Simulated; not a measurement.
Question: Bh, 107 electrons, occupied as [Rn] 5f14 6d5 7s2. All-electron calculation, non-relativistic Kohn-Sham, exchange-only PBE, spin-polarised, spherical densities, point nucleus; open shells are filled with parallel spins first (spin-orbit coupling, left out, can overturn this in heavy ions); relativity is left out, which matters for an element this heavy. Program: a radial shooting solver on a logarithmic mesh with Libxc functionals. Some entries of the table are withheld. Estimate them.

orbital,occ.,eigenvalue (eV),<1/r> (bohr^-1),<r> (bohr)
1s down,1,-137470.7,106.4,0.01412
1s up,1,-137470.7,106.4,0.01412
2s up,1,-24585.06,25.40,0.05876
2s down,1,-24584.90,25.40,0.05876
2p up,3,-23906.66,25.46,0.04946
2p down,3,-23906.54,25.46,0.04946
3s up,1,-6512.076,10.14,0.1446
3s down,1,-6512.026,10.14,0.1446
3p up,3,-6168.764,10.11,0.1366
3p down,3,-6168.718,10.11,0.1366
3d up,5,-5527.004,10.08,0.1177
3d down,5,-5526.918,10.08,0.1177
4s up,1,-1779.691,4.732,0.3006
4s down,1,-1779.606,4.733,0.3006
4p up,3,-1612.684,4.666,0.2978
4p down,3,-1612.590,4.666,0.2978
4d up,5,-1299.040,4.537,0.2895
4d down,5,-1298.924,4.537,0.2895
4f up,7,-857.9139,4.350,0.2686
4f down,7,-857.8054,4.350,0.2686
5s up,1,-409.8036,2.302,0.5955
5s down,1,-409.5929,2.301,0.5955
5p up,3,-338.6985,2.217,0.6122
5p down,3,-338.4904,2.217,0.6122
5d up,5,-210.5250,2.031,0.6543
5d down,5,-210.2939,2.032,0.6539
6s up,1,-59.9840,0.9898,1.307
6s down,1,-57.5383,1.003,1.294
5f up,7,-51.1716,1.643,0.7907
5f down,7,-50.6563,1.651,0.7854
6p up,3,-38.7160,0.8897,1.444
6p down,3,-35.8470,0.9029,1.428
6d up,5,-7.7298,0.6307,2.032
6d down,0,-4.4656,0.6135,2.142
7s up,1,(1),0.3413,3.662
7s down,1,(2),0.2970,4.187

Answer: 
(1) 7s up eigenvalue (eV): -4.4571
(2) 7s down eigenvalue (eV): -3.0749

The calculation behind this needed 0.53 s on one thread (processor not recorded).
